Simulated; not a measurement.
Born–Oppenheimer molecular dynamics of C$_{2}$H$_{11}$NSi$_{2}$ (16 atoms, charge 0, multiplicity 1). It starts from a relaxed structure.

Method: UKS revPBE/STO-3G.

```yaml
ensemble: NVT, Nosé–Hoover chain
time_step: 0.5 fs
steps_asked: 330
set_temperature: 1500 K
thermostat: time constant 300 fs, chain length 5
temperature_schedule: 82 steps to 1500 K, then 247 steps to 4500 K
seed: 453674
```

First frame:

```xyz
16
Properties=species:S:1:pos:R:3
C 0.210 -2.348 -0.026
Si 1.310 -0.805 0.085
N 0.798 0.624 -0.899
C -0.657 1.062 -0.720
Si -0.980 1.987 0.919
H 0.644 -3.170 0.572
H 0.112 -2.711 -1.066
H -0.808 -2.160 0.361
H 2.647 -1.147 -0.391
H 1.380 -0.380 1.479
H 0.857 0.318 -1.921
H -1.403 0.232 -0.831
H -0.879 1.771 -1.549
H -0.983 1.070 2.052
H 0.024 3.019 1.141
H -2.294 2.615 0.838
```

What does the run give?

All steps were run.

```json
{
  "steps done": "330",
  "time covered": "165 fs",
  "mean temperature over the second half": "870 K",
  "spread of the potential energy over the second half": "15.4 meV per atom",
  "mean potential energy of the second half above the start": "80.8 meV per atom"
}
```

The conserved energy stayed within 0.9 meV per atom of its start (net change 0.53 meV per atom), so the integration is sound. The schedule's set-point averaged 3510 K over the second half and the system 870 K, so it lags behind the ramp. A run of 0.17 ps of so small a system gives no equilibrium averages. Limits of this set-up: minimal basis.

What happens to the structure?

The same pairs are bonded in the first frame and the last. Pairs count as bonded within 1.25 times the sum of covalent radii (0.12 Å more for H–H). Another seed would give other details.

How do temperature and energy run in time?


```
time (fs)  T (K)  potential energy less start (eV)  conserved less start (meV/atom)
        0   1500                             0.000                             0.00
        8    691                             1.472                             0.47
       16    815                             1.251                             0.66
       24    638                             1.576                             0.74
       32    921                             1.060                             0.32
       40    711                             1.447                             0.50
       48    983                             0.959                             0.46
       56    660                             1.554                             0.68
       64   1138                             0.689                             0.19
       72    737                             1.430                             0.55
       80    871                             1.197                             0.58
       88    658                             1.596                             0.72
       96    879                             1.204                             0.38
      104    927                             1.132                             0.31
      112    944                             1.119                             0.48
      120    735                             1.524                             0.81
      128   1017                             1.028                             0.41
      136    874                             1.314                             0.50
      144    971                             1.156                             0.28
      152    726                             1.636                             0.84
      160    867                             1.400                             0.37
```

Run time: 28 min on 1 thread of Arm Neoverse V1, with other jobs on the host, peak memory 0.13 GiB.
